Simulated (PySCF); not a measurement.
Isomers of C2H4N2. All species are isolated molecules in the gas phase. One relaxed conformer stands for each flexible species; it need not be the lowest. Strings in code marks are SMILES.

The S1 excitation (TDA) from two functionals at the same geometries (r2SCAN-D4/def2-TZVP), both in PySCF: PBE-D3(BJ)/def2-TZVP and r2SCAN-D4/def2-TZVP. Excitations are Tamm–Dancoff values on a coarser integration grid. The basis has no diffuse functions, so Rydberg states are missing or too high.

```tsv
species	PBE-D3(BJ)/def2-TZVP (eV)	r2SCAN-D4/def2-TZVP (eV)
`CNC#N`	5.66	6.36
`C(/C=N\[H])=N/[H]` (N–C–C–N torsion 180°)	3.52	3.84
`C(=NC)=N`	6.16	6.73
`N=C=CN`	3.34	3.69
`[H]/N=C\N=C` (C–N–C–N torsion 67°)	3.86	4.28
`NC#CN`	5.04	5.93
```

Over these rows, drawn at random from the members with no instability flagged (it was tested for open shells, ions and some series alone), PBE minus r2SCAN-D4: mean -0.54 eV, from -0.90 eV to -0.33 eV.
